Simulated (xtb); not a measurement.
diarsenic (As2), singlet, geometry from GFN2-xTB. Base run: GFN1-xTB in xtb 6.7.1.

xtb was given this input:
```
$ xtb mol.xyz --gfn 1 --chrg 0 --uhf 0 --json

# file mol.xyz
2

As    -0.00000000    -0.00000000    -1.04699221
As     0.00000000     0.00000000     1.04699221
```

Each row names what was changed in the base input (with any setting that the change needs).

```csv
change,ΔE vs base (eV),SCF cycles
base,0.00,6
charge = 1; multiplicity = 4,18.82,6
charge = 0; multiplicity = 3,2.34,6
charge = 0; multiplicity = 5,4.80,6
charge = 2; multiplicity = 1,47.33,6
charge = 1; multiplicity = 2,16.36,6
charge = -1; multiplicity = 2,-1.27,6
```

All states are at the same geometry, so the differences are vertical. In GFN-xTB differences between charges lack an empirical shift and aren't ionisation energies, and spin states lack spin polarisation.
